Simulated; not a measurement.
All-electron atom: No2+ in [Xe] 4f14 5d10 5f14 6p6 6f2 (not the ground configuration).

Method: Dirac Kohn-Sham, PBEsol, spin-unpolarised, spherical densities, point nucleus; open shells fill j = l - 1/2 first; computed with a radial shooting solver on a logarithmic mesh with Libxc functionals.

Energy parts (hartree):
| part | energy |
|---|---|
| total | -36796.7222 |
| kinetic | 48503.8357 |
| electron-nucleus | -98120.1463 |
| Hartree | 13393.8043 |
| exchange-correlation | -574.2158 |

Orbitals (lengths in bohr, moments of r in powers of bohr; r(max) is where P^2 peaks):
| orbital | occ. | eigenvalue (hartree) | r(max) | <1/r> | <r^4> |
|---|---|---|---|---|---|
| 1s1/2 | 2 | -5511.997 | 0.006596 | 151.4 | 1.096e-07 |
| 2s1/2 | 2 | -1073.181 | 0.04102 | 39.21 | 0.00001405 |
| 2p1/2 | 2 | -1037.420 | 0.02829 | 38.98 | 7.772e-06 |
| 2p3/2 | 4 | -798.6662 | 0.03865 | 25.71 | 0.00001799 |
| 3s1/2 | 2 | -280.1941 | 0.1167 | 14.01 | 0.0005005 |
| 3p1/2 | 2 | -264.0989 | 0.1074 | 13.87 | 0.0004168 |
| 3p3/2 | 4 | -207.6038 | 0.1277 | 10.34 | 0.0007654 |
| 3d3/2 | 4 | -183.5102 | 0.09730 | 10.24 | 0.0004710 |
| 3d5/2 | 6 | -172.8554 | 0.1025 | 9.621 | 0.0005553 |
| 4s1/2 | 2 | -76.26445 | 0.2587 | 5.997 | 0.009684 |
| 4p1/2 | 2 | -68.83284 | 0.2540 | 5.869 | 0.009624 |
| 4p3/2 | 4 | -53.35748 | 0.2921 | 4.661 | 0.01643 |
| 4d3/2 | 4 | -41.99306 | 0.2785 | 4.490 | 0.01624 |
| 4d5/2 | 6 | -39.28620 | 0.2889 | 4.270 | 0.01865 |
| 4f5/2 | 6 | -24.30217 | 0.2400 | 4.037 | 0.01692 |
| 4f7/2 | 8 | -23.54141 | 0.2445 | 3.955 | 0.01805 |
| 5s1/2 | 2 | -18.57665 | 0.5240 | 2.730 | 0.1547 |
| 5p1/2 | 2 | -15.48722 | 0.5341 | 2.610 | 0.1777 |
| 5p3/2 | 4 | -11.40658 | 0.6096 | 2.143 | 0.3088 |
| 5d3/2 | 4 | -6.98211 | 0.6425 | 1.924 | 0.4653 |
| 5d5/2 | 6 | -6.38519 | 0.6658 | 1.834 | 0.5454 |
| 6s1/2 | 0 | -3.56390 | 1.091 | 1.144 | 3.505 |
| 6p1/2 | 2 | -2.61530 | 1.175 | 1.027 | 5.285 |
| 6p3/2 | 4 | -1.93369 | 1.380 | 0.8375 | 10.34 |
| 5f5/2 | 6 | -1.49365 | 0.7755 | 1.346 | 2.557 |
| 5f7/2 | 8 | -1.40210 | 0.7920 | 1.307 | 2.906 |
| 6d3/2 | 0 | -0.90061 | 1.756 | 0.6099 | 38.64 |
| 6d5/2 | 0 | -0.84605 | 1.838 | 0.5796 | 46.64 |
| 6f5/2 | 2 | -0.27078 | 4.349 | 0.2455 | 1078 |
| 6f7/2 | 0 | -0.26883 | 4.397 | 0.2434 | 1114 |

The highest occupied level is 6f5/2 at -7.368 eV. The configuration is held as typed, so some empty levels lie below it. The density falls to 0.001 e/bohr^3 at r = 5.56 bohr. Summed over all electrons, <r^2> = 97.30 bohr^2, which gives a Langevin (diamagnetic) susceptibility term of -77.1 x 10^-6 cm^3/mol.

Time and hardware: the calculation behind this needed 0.22 s on one thread (processor not recorded).
